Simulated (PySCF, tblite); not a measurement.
Isomers of C2H12SSi3, one GFN2-xTB conformer each. Single-point energies are computed at PBE0/pcSseg-1 (PySCF, gas phase, no added dispersion term), electronic only.

Question: Rank them by PBE0/pcSseg-1 energy, lowest first (kJ/mol).
A. `[SiH3:1][S:2][CH2:3][CH:4]([SiH3:5])[SiH3:6]` with Si1–S2–C3–C4 65°, S2–C3–C4–Si5 180°
B. `[SiH3:1][CH2:2][CH2:3][SiH2:4][S:5][SiH3:6]` with Si1–C2–C3–Si4 175°, C2–C3–Si4–S5 -54°, C3–Si4–S5–Si6 -55°
C. `[CH3:1][SiH2:2][CH2:3][SiH2:4][S:5][SiH3:6]` with C1–Si2–C3–Si4 -55°, Si2–C3–Si4–S5 -53°, C3–Si4–S5–Si6 -55°

Answer: C (0.0), B (60.1), A (170.5).

GFN2-xTB itself gives, in the same order: 9.6, 0.0, 75.7. GFN2-xTB puts [SiH3]CC[SiH2]S[SiH3] lowest instead; measured from each level's own lowest isomer, the values differ by up to 94.8 kJ/mol ([SiH3]SCC([SiH3])[SiH3]: 75.7 against 170.5).

Question: Which frontier levels, dipoles and rotational constants go with these structures?

Answer: 
```tsv
SMILES	HOMO (eV, PBE0/pcSseg-1)	LUMO (eV)	dipole (D)	A, B, C (MHz)
C[SiH2]C[SiH2]S[SiH3]	-7.23	-0.03	1.88	2127, 800.2, 733.4
[SiH3]CC[SiH2]S[SiH3]	-7.28	-0.06	1.61	2068, 709.4, 595.0
[SiH3]SCC([SiH3])[SiH3]	-6.96	-0.01	1.54	2094, 805.2, 712.7
```

Question: What happens when harmonic zero-point energies from GFN2-xTB frequencies are added?

Answer: 
| SMILES | ZPE (kJ/mol) | electronic (kJ/mol) | with ZPE (kJ/mol) |
| --- | --- | --- | --- |
| C[SiH2]C[SiH2]S[SiH3] | 322.6 | 0.0 | 0.0 |
| [SiH3]CC[SiH2]S[SiH3] | 319.9 | 60.1 | 57.4 |
| [SiH3]SCC([SiH3])[SiH3] | 311.8 | 170.5 | 159.7 |

The zero-point energies span 10.8 kJ/mol. The order is unchanged.

Wall time of the runs with 18 atoms in the input: PBE0/pcSseg-1 NMR shielding in PySCF (3 runs), 24 to 56 s each. They ran on one thread of various Arm Neoverse and Intel Xeon processors. The hosts were shared, so the times are rough.
